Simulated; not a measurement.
Species: the titanium ion Ti4+. Configuration: [Ne] 3s2 3p4 3d2 (not the ground configuration). Method: scalar-relativistic Kohn-Sham, PW91, spin-unpolarised, spherical densities, finite nucleus; Fermi nuclear charge, rms radius 3.5921 fm; computed with a radial shooting solver on a logarithmic mesh with Libxc functionals.

Normalised radial functions P(r) = r R(r), r in bohr:

r	3d	4s	4p
0.00229	0.0000	0.0229	0.0003
0.002958	0.0000	0.0290	0.0005
0.003852	0.0000	0.0369	0.0009
0.004976	0.0000	0.0464	0.0014
0.006479	0.0000	0.0581	0.0023
0.00837	0.0000	0.0716	0.0037
0.0109	0.0001	0.0876	0.0061
0.01408	0.0002	0.1045	0.0097
0.01833	0.0004	0.1222	0.0156
0.02368	0.0009	0.1373	0.0243
0.03083	0.0019	0.1471	0.0380
0.03983	0.0039	0.1458	0.0573
0.05186	0.0079	0.1267	0.0849
0.067	0.0154	0.0846	0.1198
0.08724	0.0298	0.0132	0.1626
0.1127	0.0549	-0.0789	0.2047
0.1467	0.0990	-0.1794	0.2363
0.1895	0.1677	-0.2493	0.2365
0.2468	0.2731	-0.2480	0.1829
0.3188	0.4118	-0.1424	0.0653
0.4151	0.5838	0.0664	-0.1127
0.5363	0.7535	0.2931	-0.2913
0.6927	0.8865	0.4197	-0.3945
0.902	0.9321	0.3226	-0.3322
1.165	0.8538	-0.0072	-0.0777
1.517	0.6606	-0.4418	0.3041
1.96	0.4238	-0.7256	0.6212
2.552	0.2102	-0.7233	0.7237
3.297	0.0765	-0.4682	0.5476
4.293	0.0167	-0.1828	0.2590
5.545	0.0022	-0.0439	0.0786
7.22	0.0001	-0.0052	0.0126

3d: eigenvalue -53.832 eV, 0 radial nodes, <r> = 1.14 bohr, 90 % of the charge inside 1.84 bohr. 4s (empty): eigenvalue -38.225 eV, 3 radial nodes at r = 0.0908, 0.385, 1.16 bohr, <r> = 2.38 bohr, 90 % of the charge inside 3.38 bohr. 4p (empty): eigenvalue -31.735 eV, 2 radial nodes at r = 0.354, 1.23 bohr, <r> = 2.60 bohr, 90 % of the charge inside 3.72 bohr.

Time and hardware: the calculation behind this took 0.09 s (wall time) on one thread (processor not recorded).
